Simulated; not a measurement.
BrHg, charge +1, triplet, at a GFN2-xTB geometry of the parent state (such geometries of metal compounds can be far from the true shape) (a state made from the parent by changing its charge; the spin is typed, not shown lowest) (core potentials on Hg).

The input:
Input:
```yaml
crystal:
  periodic: [false, false, false]
  atoms:
    - {symbol: Hg, position_ang: [-0.00000000, -0.00000000, -0.92386974]}
    - {symbol: Br, position_ang: [0.00000000, 0.00000000, 2.11170226]}
basis:
  gaussian:
    orbitals: def2-SVP
hamiltonian:
  xc: blyp
total_charge: 1
magnetization: {spin_polarized: true, initial_magnetization: 2}
```

Question: Give the <S^2> at the level BLYP/def2-SVP.

Answer: 2.002

Question: Estimate the number of basis functions that BLYP/def2-SVP returns for this input.

Answer: 64

Question: What is the computed total energy (BLYP/def2-SVP)?

Answer: -2726.9867 Eh

Question: Roughly what does it cost on one core?

Answer: around 11 core-seconds (rough).
